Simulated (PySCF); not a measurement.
HBrF2Si, singlet, at a GFN2-xTB geometry; B3LYP/6-31G, C-PCM(tetrahydrofuran) run with PySCF.

Input for PySCF:
```python
from pyscf import gto, scf, dft, solvent

mol = gto.M(
    atom='''
Si   -0.936877    0.015578    0.350435
F    -1.579760   -1.182532   -0.464303
F    -1.504804    1.305716   -0.374525
Br    1.205994   -0.037276    0.026239
H    -1.332436   -0.022101    1.724991
''',
    basis='6-31g',
    charge=0,
    spin=0,
    verbose=4,
)

mf = dft.RKS(mol)
mf.xc = 'b3lyp'
mf = mf.PCM()
mf.with_solvent.method = 'C-PCM'
mf.with_solvent.eps = 7.4257
mf.kernel()
```

What the program printed (banner, timings and long lists left out):

```
PySCF version 2.14.0

[INPUT] verbose = 4
[INPUT] num. atoms = 5
[INPUT] num. electrons = 68
[INPUT] charge = 0
[INPUT] spin (= nelec alpha-beta = 2S) = 0
[INPUT] symmetry False subgroup None
[INPUT] Mole.unit = angstrom
[INPUT] Symbol           X                Y                Z      unit          X                Y                Z       unit  Magmom
[INPUT]  1 Si    -0.936877000000   0.015578000000   0.350435000000 AA   -1.770440942404   0.029438153568   0.662226174462 Bohr   0.0
[INPUT]  2 F     -1.579760000000  -1.182532000000  -0.464303000000 AA   -2.985313742543  -2.234661613534  -0.877405508814 Bohr   0.0
[INPUT]  3 F     -1.504804000000   1.305716000000  -0.374525000000 AA   -2.843667431150   2.467445636463  -0.707749676803 Bohr   0.0
[INPUT]  4 Br     1.205994000000  -0.037276000000   0.026239000000 AA    2.278998367869  -0.070441431019   0.049584523782 Bohr   0.0
[INPUT]  5 H     -1.332436000000  -0.022101000000   1.724991000000 AA   -2.517939118511  -0.041764837079   3.259760557340 Bohr   0.0

nuclear repulsion = 345.255529298061
number of shells = 30
number of NR pGTOs = 184
number of NR cGTOs = 60
basis = 6-31g
ecp = {}

******** <class 'pyscf.solvent._attach_solvent.PCMRKS'> ********
method = PCMRKS
initial guess = minao
damping factor = 0
level_shift factor = 0
DIIS = <class 'pyscf.scf.diis.CDIIS'>
diis_start_cycle = 1
diis_space = 8
diis_damp = 0
SCF conv_tol = 1e-09
SCF conv_tol_grad = None
SCF max_cycles = 50
direct_scf = True
direct_scf_tol = 1e-13
XC library pyscf.dft.libxc version 7.1.2
    S. Lehtola, C. Steigemann, M. J. T. Oliveira, and M. A. L. Marques,  SoftwareX 7, 1–5 (2018)
XC functionals = b3lyp
    P. J. Stephens, F. J. Devlin, C. F. Chabalowski, and M. J. Frisch,  J. Phys. Chem. 98, 11623 (1994)
radial grids:
    Treutler-Ahlrichs [JCP 102, 346 (1995); DOI:10.1063/1.469408] (M4) radial grids

becke partition: Becke, JCP 88, 2547 (1988); DOI:10.1063/1.454033
pruning grids: <function nwchem_prune>
grids dens level: 3
symmetrized grids: False
atomic radii adjust function: <function treutler_atomic_radii_adjust>
small_rho_cutoff = 0
******** <class 'pyscf.solvent.pcm.PCM'> (In testing) ********

WARN: PCM is an experimental feature. It is still in testing.
Features and APIs may be changed in the future.

lebedev_order = 29 (302 grids per sphere)
eps = 7.4257
frozen = False
Set gradient conv threshold to 3.16228e-05
Initial guess from minao.
tot grids = 77936
PCM E_diel = -0.00044535231838954
Solvent Energy = -0.00044535231838954
init E= -3063.01299437975
  HOMO = -0.333473583186152  LUMO = 3.49563674468811e-05  gap/eV = 9.07523
PCM E_diel = -0.0127213951414886
Solvent Energy = -0.0127213951414886
cycle= 1 E= -3063.48631233081  delta_E= -0.473  |g|= 0.831  |ddm|= 2.15
  HOMO = -0.294970534760059  LUMO = -0.0223611514640387  gap/eV = 7.41808
PCM E_diel = -0.0011197448112539
Solvent Energy = -0.0011197448112539
cycle= 2 E= -3063.33991182785  delta_E= 0.146  |g|=  1.3  |ddm|=  1.9
  HOMO = -0.321544757544219  LUMO = -0.0147659087013055  gap/eV = 8.34788
PCM E_diel = -0.00673730139164868
Solvent Energy = -0.00673730139164868
cycle= 3 E= -3063.61747706122  delta_E= -0.278  |g|= 0.0842  |ddm|= 1.09
  HOMO = -0.331774919440741  LUMO = -0.0104634182939063  gap/eV = 8.74333
PCM E_diel = -0.0067363058110657
Solvent Energy = -0.0067363058110657
cycle= 4 E= -3063.61926003014  delta_E= -0.00178  |g|= 0.0205  |ddm|= 0.153
  HOMO = -0.328194460722086  LUMO = -0.00811256879248035  gap/eV = 8.70987
PCM E_diel = -0.0066875698593371
Solvent Energy = -0.0066875698593371
cycle= 5 E= -3063.61933343592  delta_E= -7.34e-05  |g|= 0.00364  |ddm|= 0.0279
  HOMO = -0.3284157565918  LUMO = -0.00866356276980307  gap/eV = 8.70090
PCM E_diel = -0.00668461354732814
Solvent Energy = -0.00668461354732814
cycle= 6 E= -3063.61933659829  delta_E= -3.16e-06  |g|= 0.000416  |ddm|= 0.0056
  HOMO = -0.328505910408225  LUMO = -0.00869354893104513  gap/eV = 8.70254
PCM E_diel = -0.00668876541995296
Solvent Energy = -0.00668876541995296
cycle= 7 E= -3063.61933664099  delta_E= -4.27e-08  |g|= 9.75e-05  |ddm|= 0.00076
  HOMO = -0.328479850675119  LUMO = -0.00868270751079425  gap/eV = 8.70212
PCM E_diel = -0.0066886268014421
Solvent Energy = -0.0066886268014421
cycle= 8 E= -3063.6193366445  delta_E= -3.51e-09  |g|= 9.66e-06  |ddm|= 0.000206
  HOMO = -0.328481492483436  LUMO = -0.00868413010802005  gap/eV = 8.70213
PCM E_diel = -0.00668856995495032
Solvent Energy = -0.00668856995495032
cycle= 9 E= -3063.61933664451  delta_E= -1.09e-11  |g|= 2.27e-06  |ddm|= 1.31e-05
  HOMO = -0.328481448593776  LUMO = -0.00868400292528904  gap/eV = 8.70213
PCM E_diel = -0.00668856691194641
Solvent Energy = -0.00668856691194641
Extra cycle  E= -3063.61933664451  delta_E= -1.36e-12  |g|= 3.54e-06  |ddm|= 3.99e-06
converged SCF energy = -3063.61933664451
```
